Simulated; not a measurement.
Mean bond length (Å) of eight silicon and germanium compounds: PBE-D3(BJ) beside PBE0-D3(BJ), computed with an electronic-structure code for isolated molecules in the bases named; differences from unrounded values. The eight are the first of their class met in an unordered collection, after screening for sound electronic states; none was chosen by its value. Each level has its own optimised geometry.

```tsv
molecule	basis	PBE0-D3(BJ)
C5H12Si, SMILES C[C@@H]1C[C@@]1(C)[SiH3]	def2-SVP	1.323
F3H3Si2, SMILES F[Si](F)(F)[SiH3]	def2-SVP	1.660
CH5BrFNSi, SMILES C[Si](N)(F)Br	def2-SVP	1.414
C₄H₁₀Si₂, SMILES C=C[Si@H]1CC[SiH2]1	def2-SVP	1.445
C2H7ClOSi2, SMILES C=C([SiH3])[Si@H](O)Cl	def2-SVP	1.495
C3H13NSi2, SMILES CCC(N)([SiH3])[SiH3]	def2-SVP	1.382
C2H5FO2Si, SMILES FC1([SiH3])OCO1	def2-SVP	1.417
Si(H)(F)(Cl)(Et) (C2H6ClFSi), SMILES C([SiH](Cl)F)C	def2-SVP	1.406
```

Problem. Estimate the PBE-D3(BJ) values and say how PBE-D3(BJ) differs from PBE0-D3(BJ) over the set. (The exact figures need the calculation; the answer reports its results.)

Solution. 
```json
[
 {"molecule": "C5H12Si, SMILES C[C@@H]1C[C@@]1(C)[SiH3]", "PBE-D3(BJ)": "1.332", "difference": "0.009"},
 {"molecule": "F3H3Si2, SMILES F[Si](F)(F)[SiH3]", "PBE-D3(BJ)": "1.673", "difference": "0.013"},
 {"molecule": "CH5BrFNSi, SMILES C[Si](N)(F)Br", "PBE-D3(BJ)": "1.426", "difference": "0.012"},
 {"molecule": "C₄H₁₀Si₂, SMILES C=C[Si@H]1CC[SiH2]1", "PBE-D3(BJ)": "1.455", "difference": "0.010"},
 {"molecule": "C2H7ClOSi2, SMILES C=C([SiH3])[Si@H](O)Cl", "PBE-D3(BJ)": "1.507", "difference": "0.011"},
 {"molecule": "C3H13NSi2, SMILES CCC(N)([SiH3])[SiH3]", "PBE-D3(BJ)": "1.392", "difference": "0.010"},
 {"molecule": "C2H5FO2Si, SMILES FC1([SiH3])OCO1", "PBE-D3(BJ)": "1.431", "difference": "0.014"},
 {"molecule": "Si(H)(F)(Cl)(Et) (C2H6ClFSi), SMILES C([SiH](Cl)F)C", "PBE-D3(BJ)": "1.417", "difference": "0.011"}
]
```
PBE-D3(BJ) lies below PBE0-D3(BJ) in 0 and above it in 8 of the eight; the mean signed difference is 0.011 and the largest 0.014 Å.
